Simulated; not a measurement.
Ionisation ladder of barium, from Ba I to Ba XXII. Each ion is in the ground configuration listed by NIST, and IE = E(next ion) - E(this ion). Calculated with a radial shooting solver on a logarithmic mesh with Libxc functionals: non-relativistic Kohn-Sham, LDA (Slater exchange, Perdew-Wang correlation), spin-unpolarised, spherical densities, point nucleus; relativity is left out, which matters for an element this heavy.

species       configuration  E (hartree)  IE, Delta-SCF (eV)  IE, NIST (eV)       kind  error (eV)
Ba I               [Xe] 6s2   -7880.0891               5.357          5.212       exp.      +0.145
Ba II              [Xe] 6s1   -7879.8923               9.813         10.004       exp.      -0.190
Ba III                 [Xe]   -7879.5317              36.451         35.844       exp.      +0.607
Ba IV     [Kr] 4d10 5s2 5p5   -7878.1921              47.906           47.0  semi-emp.      +0.906
Ba V      [Kr] 4d10 5s2 5p4   -7876.4316              59.911             58     theory      +1.911
Ba VI     [Kr] 4d10 5s2 5p3   -7874.2299              72.401             71     theory      +1.401
Ba VII    [Kr] 4d10 5s2 5p2   -7871.5692              85.315             86     theory      -0.685
Ba VIII   [Kr] 4d10 5s2 5p1   -7868.4340              98.579            101     theory      -2.421
Ba IX         [Kr] 4d10 5s2   -7864.8112              128.09            131  semi-emp.        -2.4
Ba X          [Kr] 4d10 5s1   -7860.1040              142.66          146.5  semi-emp.        -3.9
Ba XI             [Kr] 4d10   -7854.8612              245.04            241     theory        +4.0
Ba XII             [Kr] 4d9   -7845.8561              272.99            267     theory        +5.9
Ba XIII            [Kr] 4d8   -7835.8239              301.69            296     theory        +5.7
Ba XIV             [Kr] 4d7   -7824.7371              331.11            325     theory        +6.1
Ba XV              [Kr] 4d6   -7812.5690              361.24            354     theory        +7.2
Ba XVI             [Kr] 4d5   -7799.2936              392.06            390     theory        +2.1
Ba XVII            [Kr] 4d4   -7784.8858              423.54            422     theory        +1.5
Ba XVIII           [Kr] 4d3   -7769.3208              455.69            455     theory        +0.7
Ba XIX             [Kr] 4d2   -7752.5747              488.46            488     theory        +0.5
Ba XX              [Kr] 4d1   -7734.6239              521.87            520     theory        +1.9
Ba XXI                 [Kr]   -7715.4457              645.50            646     theory        -0.5
Ba XXII   [Ar] 3d10 4s2 4p5   -7691.7242              680.42            679     theory        +1.4

Reference values: NIST Atomic Spectra Database (exp. = measured, semi-emp. = semi-empirical, theory = theoretical value adopted there). Errors are taken from the NIST values before rounding. The ionisation energy per charge of the ion left behind rises most, in proportion, at Ba III ([Xe]), from 4.907 to 12.150 eV. Against the entries that are not theoretical the mean signed error is 0.0 % and the largest +2.8 %. Relativity is left out here, which matters for elements this heavy. Spin polarisation and multiplet splitting are left out, so open shells lie too high by an amount that depends on their filling.

Beside tabulated values, note that spin-unpolarised runs miss the spin-polarisation part of the exchange energy of open shells.

Time and hardware: 23 timed runs behind this took 0.07 to 0.1 s of wall time each (median 0.08 s), on one thread (processor not recorded).
